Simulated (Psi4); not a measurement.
H$_{6}$Al$_{2}$O$_{4}$, singlet, at the geometry of the source list. Base run: CAM-B3LYP/STO-3G (Psi4).

Input for Psi4:
```
memory 2 GB

molecule {
0 1
Al    1.26630000   -0.06190000   -0.02220000
Al   -1.27150000    0.06080000    0.02700000
H    -0.05730000    1.22750000    0.02390000
O     2.01580000   -0.00290000    1.43080000
H     2.37770000    0.03930000    2.30090000
O     1.95360000    0.01740000   -1.50510000
H     2.25900000    0.03590000   -2.39800000
H     0.05300000   -1.22380000   -0.00660000
O    -1.97770000   -0.03540000    1.49980000
H    -2.26760000   -0.07650000    2.39730000
O    -2.01000000    0.01600000   -1.43230000
H    -2.34130000    0.00360000   -2.31550000
}

set {
  basis sto-3g
}

energy('cam-b3lyp')
print_variables()
```

The base run was repeated with changes; each row names its change, and settings that it needs were set with it.

```tsv
change	ΔE vs base (mEh)	SCF cycles	grid points	basis functions
base	0.000	7	254214	44
scf_type = disk_df	0.000	7	254214	44
dft_spherical_points = 194	0.057	7	163363	44
dft_spherical_points = 110	?	7	92847	44
dft_radial_points = 35	?	7	120594	44
guess = sap	0.000	8	254214	44
guess = sapgau	0.000	8	254214	44
diis_max_vecs = 15	0.000	7	254214	44
scf_initial_accelerator = ediis	0.000	7	254214	44
d_convergence = 1e-8	0.000	10	254214	44
puream = false	0.343	7	254214	44
scf_type = direct	?	10	254214	44
e_convergence = 1e-8	0.000	8	254214	44
```

Complete the blanks.


- dft_spherical_points = 110, ΔE vs base (mEh): -2.638
- dft_radial_points = 35, ΔE vs base (mEh): -1.083
- scf_type = direct, ΔE vs base (mEh): 2.626
